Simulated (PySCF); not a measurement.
Identify the unknown among the candidates.

* NMR, other nuclei: isotropic shieldings of nuclei other than C and H, by class: 188 (1 N), 289 (1 F) ppm [GIAO PBE0/pcSseg-1]
* Dipole: 2.82 D [CAM-B3LYP/def2-SVPD]
* UV, first state: lowest singlet excitation: 4.96 eV (250 nm, f = 0.037) [TDDFT CAM-B3LYP/def2-SVPD]
* UV, strongest line: among the 10 lowest singlet transitions: S7 at 6.87 eV (180 nm, f = 0.491) [TDDFT CAM-B3LYP/def2-SVPD]
* Rotational structure: rotational constants A, B, C: 3.730, 1.798, 1.214 GHz [PBE0-D3(BJ)/def2-SVP]
* 13C NMR: chemical shifts (computed TMS as zero) by class: 172.0 (1 C), 153.1 (1 C), 136.3 (1 C), 111.4 (1 C), 108.2 (1 C), 103.4 (1 C) ppm [GIAO PBE0/pcSseg-1]
* Couplings: largest of the computed one-bond spin–spin couplings (means over like bonds): 19F–13C -311.2, 13C–1H +173.1, 13C–1H +166.1, 13C–1H +164.6, 13C–1H +164.5, 15N–1H -87.5 (×2), 13C–13C +81.2, 13C–13C +76.0 Hz [B3LYP/pcJ-1, spin–dipole term left out for some pairs]
* Polarisability: 78.8 au [CAM-B3LYP/def2-SVPD]
* 1H NMR: chemical shifts (computed TMS as zero) by class: 7.14 (1 H), 6.39 (1 H), 6.25 (1 H), 6.20 (1 H), 3.16 (2 H) ppm [GIAO PBE0/pcSseg-1]
* Valence photoelectron: vertical ionisation energy: 8.10 eV [ΔSCF CAM-B3LYP/def2-SVPD]

The electronic properties come from PySCF, for the isolated species, density fitting. Levels stand in brackets. Geometry: PBE0-D3(BJ)/def2-SVP; no solvent, vibrations or thermal averaging. NMR values are class means; diastereotopic atoms form classes of their own.

Question: Which candidate is it?
A. `Nc1ccccc1F`
B. `Nc1cccc(F)c1`
C. `Nc1ccc(F)cc1`

Answer: B. It is `Nc1cccc(F)c1`. Numbering: `[NH2:1][c:2]1[cH:3][cH:4][cH:5][c:6]([F:7])[cH:8]1`. Its formula, C6H6FN, gives 4 degrees of unsaturation: 1 ring and 3 π bonds in the structure found (Kekulé form). 6 carbons fall into 6 classes; from least to most shielded: aromatic C–F carbon [C6] (172.0 ppm), aromatic carbon bearing nitrogen [C2] (153.1 ppm), aromatic CH carbon [C4] (136.3 ppm), aromatic CH carbon [C3] (111.4 ppm), aromatic CH carbon [C5] (108.2 ppm), aromatic CH carbon [C8] (103.4 ppm). Hydrogen classes from least to most shielded: 1 H on an aromatic CH carbon, C4 (7.14 ppm), 1 H on an aromatic CH carbon, C5 (6.39 ppm), 1 H on an aromatic CH carbon, C3 (6.25 ppm), 1 H on an aromatic CH carbon, C8 (6.20 ppm), 2 H on an aniline-type nitrogen, N1 (3.16 ppm). The other shieldings belong to: 188 ppm, aniline-type nitrogen [N1]; 289 ppm, aryl fluorine [F7]. The couplings run between: -311.2 Hz, aryl fluorine [F7] and aromatic C–F carbon [C6]; +173.1 Hz, aromatic CH carbon [C5] and its hydrogen; +166.1 Hz, aromatic CH carbon [C4] and its hydrogen; +164.6 Hz, aromatic CH carbon [C8] and its hydrogen; +164.5 Hz, aromatic CH carbon [C3] and its hydrogen; -87.5 Hz, aniline-type nitrogen [N1] and its hydrogen (with 1 like pair); +81.2 Hz, aromatic C–F carbon [C6] and aromatic CH carbon [C8]; +76.0 Hz, aromatic CH carbon [C5] and aromatic C–F carbon [C6]. The first electron is taken from the HOMO, whose largest Löwdin shares are 0.24 on the aniline-type nitrogen, 0.19 on an aromatic CH carbon, 0.13 on the aromatic carbon bearing nitrogen and 0.13 on an aromatic CH carbon. By its constants the optimised geometry is an asymmetric top.

The others, at the same levels:
- `Nc1ccc(F)cc1` fails: it has 4 carbon classes against 6; its computed 13C shifts are 162.0 (1 C), 147.4 (1 C), 121.5 (2 C), 117.3 (2 C) ppm, 1H shifts are 6.92 (2 H), 6.49 (2 H), 2.93 (2 H) ppm and rotational constant A is 5.617 GHz (against 3.730 GHz).
- `Nc1ccccc1F` fails: its computed 13C shifts are 156.9 (1 C), 140.0 (1 C), 129.7 (1 C), 121.2 (1 C), 120.2 (1 C), 118.0 (1 C) ppm, 1H shifts are 7.05 (1 H), 7.02 (1 H), 6.67 (1 H), 6.67 (1 H), 3.20 (2 H) ppm and rotational constant A is 3.332 GHz (against 3.730 GHz).

Each candidate is one conformer, not necessarily the lowest. Dipoles, sizes and rotational constants follow the conformer. The torsions of the flexible species, by atom-mapped SMILES:
- `[NH2:1][c:2]1[cH:3][cH:4][cH:5][c:6]([F:7])[cH:8]1`: H–N1–C2–C3 21°, H–N1–C2–C3 161°
- `[NH2:1][c:2]1[cH:3][cH:4][c:5]([F:6])[cH:7][cH:8]1`: H–N1–C2–C3 -23°, H–N1–C2–C3 -159°
- `[NH2:1][c:2]1[cH:3][cH:4][cH:5][cH:6][c:7]1[F:8]`: H–N1–C2–C3 163°, H–N1–C2–C3 24°

Wall-clock times with 14 atoms in the input: PBE0/pcSseg-1 NMR shielding (3 runs), 17 to 22 s each; PBE0-D3(BJ)/def2-SVP geometry optimisation (3 runs), 36 to 43 s each; B3LYP/pcJ-1 indirect spin-spin coupling, 1.8 min; TDDFT CAM-B3LYP/def2-SVPD, 2.1 min. They ran on one thread (processor not recorded). Each time covers all that its run computed.
